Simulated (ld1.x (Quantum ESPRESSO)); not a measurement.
## Building the ultrasoft potential for promethium (PBE, scalar-relativistic).

The input file (ld1.x (Quantum ESPRESSO) 7.5):

```
&input
   title='Pm', zed=61., rel=1, dft='PBE', iswitch=3,
   config='[Xe] 4f4 5d0 6s0 6p0',
   nld=3, rlderiv=3.65, eminld=-7.0, emaxld=5.0, deld=0.02
 /
 &inputp
   pseudotype=3, tm=.true., lloc=-1, rcloc=2.05,
   nlcc=.false.,
   which_augfun='PSQ', rmatch_augfun_nc=.true.,
   file_pseudopw='Pm.UPF', file_wfcaegen='ae.wfc', file_wfcncgen='nc.wfc', file_beta='beta', file_chi='chi', file_wfcusgen='us.wfc'
 /
6
5S  1  0   2.00   0.00  1.75  2.00  0.0
6S  2  0   0.00   0.00  1.75  2.00  0.0
5P  2  1   6.00   0.00  2.45  3.35  0.0
6P  3  1   0.00   0.00  2.45  3.35  0.0
5D  3  2   0.00   0.00  1.65  2.25  0.0
5D  3  2   0.00  -1.10  1.65  2.25  0.0
 &test
   configts(1)='5s2 5p6 5d0 6s0 6p0'
 /
```

Command:

```bash
ld1.x < Pm.in > Pm.out
```

Output (shortened: banner, matrices, multipoles, cross overlaps and the repeated all-electron block are left out):

```
Program LD1 v.7.5
     --------------------------- All-electron run ----------------------------

     Pm
     scalar relativistic calculation

     atomic number is 61.00
     dft =PBE   lsd =0 sic =0 latt =0  beta=0.20 tr2=1.0E-14
     Exchange-correlation= PBE
                           (   1   4   3   4   0   0   0)
     mesh =1259 r(mesh) = 100.89962 a.u. xmin = -7.00 dx = 0.01250
     1 Ry =  13.60569312 eV, c = 137.03599908

     n l     nl                  e(Ry)          e(Ha)          e(eV)
     1 0     1S 1( 2.00)     -3311.4833     -1655.7417    -45055.0260
     2 0     2S 1( 2.00)      -540.3196      -270.1598     -7351.4220
     2 1     2P 1( 6.00)      -482.7312      -241.3656     -6567.8919
     3 0     3S 1( 2.00)      -119.6634       -59.8317     -1628.1039
     3 1     3P 1( 6.00)      -101.5843       -50.7922     -1382.1251
     4 0     4S 1( 2.00)       -25.6275       -12.8137      -348.6792
     4 1     4P 1( 6.00)       -19.6848        -9.8424      -267.8248
     3 2     3D 1(10.00)       -76.8141       -38.4071     -1045.1092
     5 0     5S 1( 2.00)        -5.0914        -2.5457       -69.2726
     5 1     5P 1( 6.00)        -3.6044        -1.8022       -49.0397
     4 2     4D 1(10.00)       -11.2896        -5.6448      -153.6024
     4 3     4F 1( 4.00)        -2.3265        -1.1633       -31.6540
     5 2     5D 1( 0.00)        -1.7859        -0.8929       -24.2982
     6 0     6S 1( 0.00)        -1.5907        -0.7953       -21.6422
     6 1     6P 1( 0.00)        -1.2243        -0.6121       -16.6570

     final scf error:  8.1E-15 reached in  26 iterations

     Etot =  -20038.198647 Ry,  -10019.099323 Ha, -272633.581524 eV

     Ekin =   21374.673414 Ry,   10687.336707 Ha,  290817.247070 eV
     Encl =  -48594.984693 Ry,  -24297.492346 Ha, -661168.449046 eV
     Eh   =    7637.457032 Ry,    3818.728516 Ha,  103912.896617 eV
     Exc  =    -455.344400 Ry,    -227.672200 Ha,   -6195.276165 eV

     normalization and overlap integrals

     s(1S/1S) =  1.000000  <r> =   0.0232  <r2> =    0.0007  r(max) =   0.0148
     s(2S/2S) =  1.000000  <r> =   0.0990  <r2> =    0.0116  r(max) =   0.0843
     s(2P/2P) =  1.000000  <r> =   0.0871  <r2> =    0.0093  r(max) =   0.0673
     s(3S/3S) =  1.000000  <r> =   0.2605  <r2> =    0.0775  r(max) =   0.2379
     s(3P/3P) =  1.000000  <r> =   0.2588  <r2> =    0.0776  r(max) =   0.2350
     s(4S/4S) =  1.000000  <r> =   0.5920  <r2> =    0.3954  r(max) =   0.5497
     s(4P/4P) =  1.000000  <r> =   0.6264  <r2> =    0.4460  r(max) =   0.5779
     s(3D/3D) =  1.000000  <r> =   0.2362  <r2> =    0.0657  r(max) =   0.1924
     s(5S/5S) =  1.000000  <r> =   1.4053  <r2> =    2.2143  r(max) =   1.2701
     s(5P/5P) =  1.000000  <r> =   1.6128  <r2> =    2.9326  r(max) =   1.4393
     s(4D/4D) =  1.000000  <r> =   0.6848  <r2> =    0.5437  r(max) =   0.6000
     s(4F/4F) =  1.000000  <r> =   0.9372  <r2> =    1.1297  r(max) =   0.6229
     s(5D/5D) =  1.000000  <r> =   2.2370  <r2> =    5.7237  r(max) =   1.8948
     s(6S/6S) =  1.000000  <r> =   3.2269  <r2> =   11.5687  r(max) =   3.0091
     s(6P/6P) =  1.000000  <r> =   3.7675  <r2> =   15.8092  r(max) =   3.4960

     ------------------------ End of All-electron run ------------------------

     --------------------- Generating US pseudopotential ---------------------

      Generating local potential from pseudized AE potential:
      Matching radius rcloc =   2.0500

      Local pseudo, rcloc= 2.042 Estimated cut-off energy=     5.60 Ry
      Wfc-us  5S rcutus= 1.992  Estimated cut-off energy=    13.50 Ry
      Wfc-us  6S rcutus= 1.992  Estimated cut-off energy=    26.33 Ry
      Wfc-us  5P rcutus= 3.367  Estimated cut-off energy=     8.03 Ry
      Wfc-us  6P rcutus= 3.367  Estimated cut-off energy=     6.48 Ry
      Wfc-us  5D rcutus= 2.257  Estimated cut-off energy=    22.35 Ry
      Wfc-us  5D rcutus= 2.257  Estimated cut-off energy=    24.30 Ry

     Q pseudized with Bessel functions
     Expected ecutrho=     141.8107 due to l1=  2   l2=  2

     ------------------- End of pseudopotential generation -------------------

     Computing logarithmic derivative in   3.65244

       Warning: n=3, l=1 expected 1 nodes, found 0
       Setting wfc to zero for this iteration
       (This warning will only be printed once per wavefunction)

     Computing logarithmic derivative in   3.65244
     Computing the partial wave expansion
     R is outside the sphere for l=    0 j= 0.00
     R is outside the sphere for l=    0 j= 0.00
     R is outside the sphere for l=    1 j= 0.00
     R is outside the sphere for l=    1 j= 0.00
     R is outside the sphere for l=    2 j= 0.00
     R is outside the sphere for l=    2 j= 0.00

     ---------------------- Testing the pseudopotential ----------------------

     Pm
     scalar relativistic calculation

     atomic number is 61.00   valence charge is 11.00
     dft =PBE   lsd =0 sic =0 latt =0  beta=0.20 tr2=1.0E-14
     mesh =1259 r(mesh) = 100.89962 xmin = -7.00 dx = 0.01250

     n l     nl             e AE (Ry)        e PS (Ry)    De AE-PS (Ry)
     1 0     5S   1( 2.00)       -5.09144       -5.09144       -0.00000
     2 1     5P   1( 6.00)       -3.60435       -3.60435        0.00000
     3 2     5D   1( 0.00)       -1.78589       -1.78589        0.00000
     2 0     6S   1( 0.00)       -1.59068       -1.59067       -0.00000
     3 1     6P   1( 0.00)       -1.22427       -0.61690       -0.60737  !

     eps = 7.1E-15  iter =  7

     Etot =  -20038.198647 Ry,  -10019.099323 Ha, -272633.581524 eV
     Etotps =   -66.989086 Ry,     -33.494543 Ha,    -911.432953 eV

     Ekin =       9.310784 Ry,       4.655392 Ha,     126.679670 eV
     Encl =    -120.643666 Ry,     -60.321833 Ha,   -1641.440692 eV
     Ehrt =      37.419519 Ry,      18.709759 Ha,     509.118490 eV
     Ecxc =      -7.531831 Ry,      -3.765916 Ha,    -102.475781 eV
     Epseu=      14.456107 Ry,       7.228054 Ha,     196.685360 eV

     ---------------------- End of pseudopotential test ----------------------
```

Generation and configuration tests took about 3.5 s on one core of a shared server CPU.
